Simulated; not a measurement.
# Nudged elastic band run: Cl2GeH4O

Input:

```yaml
crystal:
  periodic: [false, false, false]
  atoms:
    - { symbol: Ge, position_ang: [-0.238397, 0.15266, -0.115813] }
    - { symbol: O, position_ang: [-0.229061, -0.339779, 1.588564] }
    - { symbol: H, position_ang: [-1.059908, -0.272195, 2.056928] }
    - { symbol: H, position_ang: [1.120809, -0.25357, -0.649654] }
    - { symbol: H, position_ang: [-0.594677, 1.629645, -0.226184] }
    - { symbol: Cl, position_ang: [-1.782663, -0.960802, -1.123245] }
    - { symbol: Cl, position_ang: [1.97029, -2.512995, 1.986316] }
    - { symbol: H, position_ang: [1.022106, -1.630562, 2.017689] }
basis:
  gaussian: { orbitals: def2-SVP }
hamiltonian:
  xc: { name: BHLYP }
neb:
  order_check: false
  images: 7
  f_tol: 0.05
  max_iterations: 59
  final_atoms:
    - { symbol: Ge, position_ang: [0.50849179, -0.2374899, -0.40557522] }
    - { symbol: O, position_ang: [-0.68241474, -0.32131223, 2.51061919] }
    - { symbol: H, position_ang: [-1.409669, -0.80551374, 2.1219962] }
    - { symbol: H, position_ang: [1.08511283, -0.18450794, -1.8135544] }
    - { symbol: H, position_ang: [0.39916265, 1.09015623, 0.31104246] }
    - { symbol: Cl, position_ang: [-1.44130773, -1.14973855, -0.58995307] }
    - { symbol: Cl, position_ang: [1.77321091, -1.58801127, 0.70976683] }
    - { symbol: H, position_ang: [-0.0240877, -0.99118061, 2.69025901] }
  initial_path:
    images:
      - { positions_ang: [[-0.238397, 0.15266, -0.115813], [-0.229061, -0.339779, 1.588564], [-1.059908, -0.272195, 2.056928], [1.120809, -0.25357, -0.649654], [-0.594677, 1.629645, -0.226184], [-1.782663, -0.960802, -1.123245], [1.97029, -2.512995, 1.986316], [1.022106, -1.630562, 2.017689]] }
      - { positions_ang: [[-0.17420069, 0.12236821, -0.08072688], [-0.16439563, -0.27101675, 1.72700225], [-1.01721557, -0.2848674, 2.16092205], [1.20959261, -0.19171766, -0.61264947], [-0.61112513, 1.5591889, -0.27683952], [-1.613597, -1.14542727, -1.03949033], [1.69443945, -2.44461365, 1.6678089], [0.88500096, -1.53151238, 1.988574]] }
      - { positions_ang: [[-0.11000438, 0.09207643, -0.04564076], [-0.09973026, -0.20225449, 1.86544049], [-0.97452314, -0.2975398, 2.26491609], [1.29837621, -0.12986533, -0.57564494], [-0.62757325, 1.4887328, -0.32749503], [-1.444531, -1.33005254, -0.95573566], [1.41858889, -2.3762323, 1.3493018], [0.74789593, -1.43246276, 1.959459]] }
      - { positions_ang: [[-0.04580807, 0.06178464, -0.01055464], [-0.03506488, -0.13349224, 2.00387874], [-0.93183071, -0.3102122, 2.36891014], [1.38715982, -0.06801299, -0.53864041], [-0.64402138, 1.41827669, -0.37815055], [-1.275465, -1.51467781, -0.87198099], [1.14273834, -2.30785095, 1.03079471], [0.61079089, -1.33341313, 1.930344]] }
      - { positions_ang: [[0.01838823, 0.03149285, 0.02453148], [0.02960049, -0.06472999, 2.14231699], [-0.88913828, -0.3228846, 2.47290418], [1.47594342, -0.00616065, -0.50163587], [-0.66046951, 1.34782059, -0.42880606], [-1.106399, -1.69930307, -0.78822632], [0.86688779, -2.23946961, 0.71228761], [0.47368585, -1.23436351, 1.901229]] }
      - { positions_ang: [[0.14091412, -0.03575284, -0.08299519], [-0.14840332, -0.12887555, 2.23439254], [-1.01927096, -0.44354189, 2.38517719], [1.37823577, -0.05074748, -0.82961551], [-0.39556147, 1.2834045, -0.24384393], [-1.19012618, -1.56191194, -0.73865801], [1.09346857, -2.07660502, 0.71165741], [0.34924246, -1.17356779, 2.0984865]] }
      - { positions_ang: [[0.26344001, -0.10299852, -0.19052187], [-0.32640713, -0.19302111, 2.32646809], [-1.14940364, -0.56419917, 2.29745019], [1.28052812, -0.0953343, -1.15759514], [-0.13065343, 1.21898841, -0.0588818], [-1.27385336, -1.42452081, -0.6890897], [1.32004935, -1.91374044, 0.71102722], [0.22479908, -1.11277206, 2.29574401]] }
      - { positions_ang: [[0.3859659, -0.17024421, -0.29804855], [-0.50441094, -0.25716667, 2.41854364], [-1.27953632, -0.68485646, 2.2097232], [1.18282048, -0.13992112, -1.48557477], [0.13425461, 1.15457232, 0.12608033], [-1.35758055, -1.28712968, -0.63952139], [1.54663013, -1.75087585, 0.71039703], [0.10035569, -1.05197634, 2.49300151]] }
      - { positions_ang: [[0.50849179, -0.2374899, -0.40557522], [-0.68241474, -0.32131223, 2.51061919], [-1.409669, -0.80551374, 2.1219962], [1.08511283, -0.18450794, -1.8135544], [0.39916265, 1.09015623, 0.31104246], [-1.44130773, -1.14973855, -0.58995307], [1.77321091, -1.58801127, 0.70976683], [-0.0240877, -0.99118061, 2.69025901]] }
```

Launched with:

```bash
$ dft run input.yaml --threads 2 --pin off --max-ram 3072MiB --backend cpu --events-out ev --progress --plain --runs-dir out
```

Output, in part (warnings, iteration lines, the closing report on the highest movable image, with atoms numbered from 0):

```
NEB end point (image 0): max|allowed force component| = 1.734e-2 eV/Å (the criterion of neb.relax_end_points is 1.000e-2)
NEB end point (image 8): max|allowed force component| = 1.456e-3 eV/Å (the criterion of neb.relax_end_points is 1.000e-2)
NEB iter   1: max|band force component| = 5.324e0 eV/Å  barrier→ = 3.1096 eV  barrier← = 3.4393 eV  Δτ_max = 0.2000 Å  (231 SCF iters)
NEB iter   2: max|band force component| = 2.467e0 eV/Å  barrier→ = 1.6391 eV  barrier← = 1.9688 eV  Δτ_max = 0.1994 Å  (214 SCF iters)
NEB iter   3: max|band force component| = 1.401e0 eV/Å  barrier→ = 1.2328 eV  barrier← = 1.5626 eV  Δτ_max = 0.2000 Å  (207 SCF iters)
NEB iter   4: max|band force component| = 1.492e0 eV/Å  barrier→ = 1.0236 eV  barrier← = 1.3533 eV  Δτ_max = 0.1033 Å  (207 SCF iters)
NEB iter   5: max|band force component| = 1.611e0 eV/Å  barrier→ = 0.9616 eV  barrier← = 1.2913 eV  Δτ_max = 0.0508 Å  (208 SCF iters)
NEB iter   6: max|band force component| = 5.879e-1 eV/Å  barrier→ = 0.8477 eV  barrier← = 1.1774 eV  Δτ_max = 0.0982 Å  (201 SCF iters)
NEB iter   7: max|band force component| = 5.834e-1 eV/Å  barrier→ = 0.9434 eV  barrier← = 1.2731 eV  Δτ_max = 0.0675 Å  (201 SCF iters)
NEB iter   8: max|band force component| = 6.931e-1 eV/Å  barrier→ = 0.9464 eV  barrier← = 1.2761 eV  CI = image 3  Δτ_max = 0.1013 Å  (199 SCF iters)
NEB iter   9: max|band force component| = 8.113e-1 eV/Å  barrier→ = 0.8680 eV  barrier← = 1.1977 eV  CI = image 3  Δτ_max = 0.0503 Å  (210 SCF iters)
NEB iter  10: max|band force component| = 4.452e-1 eV/Å  barrier→ = 0.8494 eV  barrier← = 1.1791 eV  CI = image 3  Δτ_max = 0.1005 Å  (202 SCF iters)
NEB iter  11: max|band force component| = 9.636e-1 eV/Å  barrier→ = 0.8901 eV  barrier← = 1.2198 eV  CI = image 3  Δτ_max = 0.0502 Å  (206 SCF iters)
NEB iter  12: max|band force component| = 1.080e0 eV/Å  barrier→ = 0.9205 eV  barrier← = 1.2502 eV  CI = image 3  Δτ_max = 0.0994 Å  (202 SCF iters)
NEB iter  13: max|band force component| = 3.206e-1 eV/Å  barrier→ = 0.9114 eV  barrier← = 1.2411 eV  CI = image 3  Δτ_max = 0.0718 Å  (196 SCF iters)
NEB iter  14: max|band force component| = 2.761e-1 eV/Å  barrier→ = 0.9112 eV  barrier← = 1.2409 eV  CI = image 3  Δτ_max = 0.0849 Å  (202 SCF iters)
NEB iter  15: max|band force component| = 1.739e-1 eV/Å  barrier→ = 0.9102 eV  barrier← = 1.2399 eV  CI = image 3  Δτ_max = 0.0433 Å  (182 SCF iters)
NEB iter  16: max|band force component| = 1.155e-1 eV/Å  barrier→ = 0.9090 eV  barrier← = 1.2387 eV  CI = image 3  Δτ_max = 0.0406 Å  (196 SCF iters)
NEB iter  17: max|band force component| = 8.086e-2 eV/Å  barrier→ = 0.9088 eV  barrier← = 1.2385 eV  CI = image 3  Δτ_max = 0.0222 Å  (184 SCF iters)
NEB iter  18: max|band force component| = 4.925e-2 eV/Å  barrier→ = 0.9086 eV  barrier← = 1.2383 eV  CI = image 3  Δτ_max = 0.0000 Å  (359 SCF iters)
Total energy: -83658.51046180 eV, -3074.3935536960 hartree
Atom 0 at     0.057978    -0.141012    -0.045917 Å, force    -0.003787     0.003269    -0.005819 eV/Å
Atom 1 at    -0.030631    -0.199706     1.900991 Å, force    -0.019393    -0.006226    -0.005928 eV/Å
Atom 2 at    -0.896875    -0.136891     2.313441 Å, force     0.011737     0.009029     0.010471 eV/Å
Atom 3 at     1.446981     0.005407    -0.620831 Å, force     0.002144    -0.000046     0.003847 eV/Å
Atom 4 at    -0.689397     1.201143    -0.060944 Å, force     0.000883    -0.005047     0.001229 eV/Å
Atom 5 at    -1.360380    -1.436351    -0.989756 Å, force     0.003416    -0.000879    -0.003762 eV/Å
Atom 6 at     1.253411    -2.346837     1.024966 Å, force     0.001067    -0.005864    -0.006741 eV/Å
Atom 7 at     0.427412    -1.133351     2.012651 Å, force     0.003933     0.005763     0.006703 eV/Å
Dipole moment:    -0.475323     0.869244     0.291703 e Å
```

The run converged. A vibrational analysis at the climbing image gives one clearly imaginary mode, 220i cm⁻¹: a first-order saddle point. Another band between the same ends, with other settings, climbed to 0.56 eV only, so this may not be the lowest route. The orbitals stay closed-shell, which can raise the energy where a bond breaks towards radicals; this wasn't checked here.

Final band (atoms are numbered from 1 in the order of the input):

| image | path coordinate (Å) | energy (kcal/mol) | Ge1–O2 (Å) | Cl7–H8 (Å) | Ge1–Cl7 (Å) |
| --- | --- | --- | --- | --- | --- |
| 0 | 0.00 | 0.0 | 1.77 | 1.30 | 4.05 |
| 1 | 0.74 | 0.2 | 1.78 | 1.30 | 3.84 |
| 2 | 1.48 | 5.1 | 1.80 | 1.33 | 3.23 |
| 3 | 2.21 | 21.0 | 1.95 | 1.77 | 2.73 |
| 4 | 2.96 | 13.3 | 2.31 | 2.12 | 2.31 |
| 5 | 3.71 | 1.0 | 2.92 | 2.27 | 2.19 |
| 6 | 4.46 | -5.5 | 3.33 | 2.48 | 2.17 |
| 7 | 5.21 | -6.8 | 3.26 | 2.59 | 2.17 |
| 8 | 5.96 | -7.6 | 3.15 | 2.74 | 2.16 |

The run took 6.6 min on 2 threads of Arm Neoverse V1, on a shared host, peak memory 0.25 GiB.
